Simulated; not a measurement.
Species: Fm+. Configuration: [Rn] 5f12 7s1 (the NIST ground configuration). All-electron calculation, Dirac Kohn-Sham, PBEsol, spin-unpolarised, spherical densities, point nucleus; open shells are shared between the two j in proportion to 2j + 1. Program: a radial shooting solver on a logarithmic mesh with Libxc functionals.

Spin-orbit splittings of the eigenvalues, e(l+1/2) - e(l-1/2), with zeta = 2 splitting/(2l+1) and mean radii in bohr:

| shell | occ. | splitting (eV) | zeta (eV) | <r> j=l-1/2 | <r> j=l+1/2 |
|---|---|---|---|---|---|
| 2p | 6 | 5853 | 3902 | 0.03949 | 0.05090 |
| 3p | 6 | 1378 | 918.8 | 0.1208 | 0.1412 |
| 3d | 10 | 264.3 | 105.7 | 0.1211 | 0.1270 |
| 4p | 6 | 374.2 | 249.5 | 0.2760 | 0.3149 |
| 4d | 10 | 66.30 | 26.52 | 0.3085 | 0.3196 |
| 4f | 14 | 18.42 | 5.262 | 0.3023 | 0.3076 |
| 5p | 6 | 97.12 | 64.75 | 0.5840 | 0.6659 |
| 5d | 10 | 14.32 | 5.727 | 0.7282 | 0.7562 |
| 5f | 12 | 1.961 | 0.5603 | 1.099 | 1.145 |
| 6p | 6 | 14.69 | 9.796 | 1.401 | 1.689 |

The run behind this took 0.25 s of wall time on one thread (processor not recorded).
